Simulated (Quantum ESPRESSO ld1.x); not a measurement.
The numbers below are computed, except where a source is named.
Problem. The aim is neutral mendelevium in [Rn] 5f13 7s2. This ld1.x (Quantum ESPRESSO 7.5) run was made with `OMP_NUM_THREADS=1 ld1.x < ld1.in > ld1.out`. Can the result be used? Name any fault.

```
 &input
    zed=101.0,
    iswitch=1,
    rel=2,
    lsd=1,
    dft='PW',
    config='[Rn] 5f13 7s2',
    prefix='ld1',
    max_out_wfc=37,
    file_charge='ld1.rho',
 /
```

Output (excerpt):

```
     Program LD1 v.7.5 starts

 %%%%%%%%%%%%%%%%%%%%%%%%%%%%%%%%%%%%%%%%%%%%%%%%%%%%%%%%%%%%%%%%%%%%%%%%%%%%%%
     Error in routine ld1_readin (1):
     local spin density and spin-orbit not allowed
 %%%%%%%%%%%%%%%%%%%%%%%%%%%%%%%%%%%%%%%%%%%%%%%%%%%%%%%%%%%%%%%%%%%%%%%%%%%%%%

     stopping ...
```

Solution. No (refused). The line at issue: rel=2. The program stops in ld1_readin with "local spin density and spin-orbit not allowed": spin polarisation goes with rel = 0 or 1 alone. The sound input gives -35636.815 hartree.
